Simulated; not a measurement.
Question: The mean radii <r> (bohr) of the occupied orbitals of an atom or ion are listed with their occupations. Calculated with a radial shooting solver on a logarithmic mesh with Libxc functionals: scalar-relativistic Kohn-Sham, r2SCAN, spin-polarised, spherical densities, finite nucleus; meta-GGA in the generalised Kohn-Sham scheme; Fermi nuclear charge, rms radius of each element as measured or else 0.836 A^(1/3) + 0.57 fm.

| orbital | occ. | <r> |
|---|---|---|
| 1s up | 1 | 0.01033 |
| 1s down | 1 | 0.01033 |
| 2s up | 1 | 0.04334 |
| 2s down | 1 | 0.04334 |
| 2p up | 3 | 0.04306 |
| 2p down | 3 | 0.04306 |
| 3s up | 1 | 0.1128 |
| 3s down | 1 | 0.1128 |
| 3p up | 3 | 0.1216 |
| 3p down | 3 | 0.1216 |
| 3d up | 5 | 0.1120 |
| 3d down | 5 | 0.1120 |
| 4s up | 1 | 0.2408 |
| 4s down | 1 | 0.2409 |
| 4p up | 3 | 0.2679 |
| 4p down | 3 | 0.2679 |
| 4d up | 5 | 0.2768 |
| 4d down | 5 | 0.2768 |
| 4f up | 7 | 0.2639 |
| 4f down | 7 | 0.2639 |
| 5s up | 1 | 0.4800 |
| 5s down | 1 | 0.4801 |
| 5p up | 3 | 0.5513 |
| 5p down | 3 | 0.5511 |
| 5d up | 5 | 0.6241 |
| 5d down | 5 | 0.6231 |
| 6s up | 1 | 0.9857 |
| 5f up | 7 | 0.7607 |
| 5f down | 7 | 0.7561 |
| 6p up | 3 | 1.192 |
| 6p down | 3 | 1.188 |
| 6d up | 2 | 1.488 |

Name the element and its charge. Open shells, if any, are filled with parallel spins first.

Answer: Z = 109, meitnerium, charge +8: Mt8+ in [Xe] 4f14 5d10 5f14 6s1 6p6 6d2. The 1s radius gives Z: for a bare nucleus <r> = (2 gamma + 1)/(2Z) with gamma = sqrt(1 - (Z/c)^2), 0.01015 bohr for Z = 109, and screening makes it slightly larger (0.01033 here). The occupations add up to 101, and the charge is Z minus that.

Timing: the run behind this took 0.43 s (wall time) on one thread (processor not recorded).
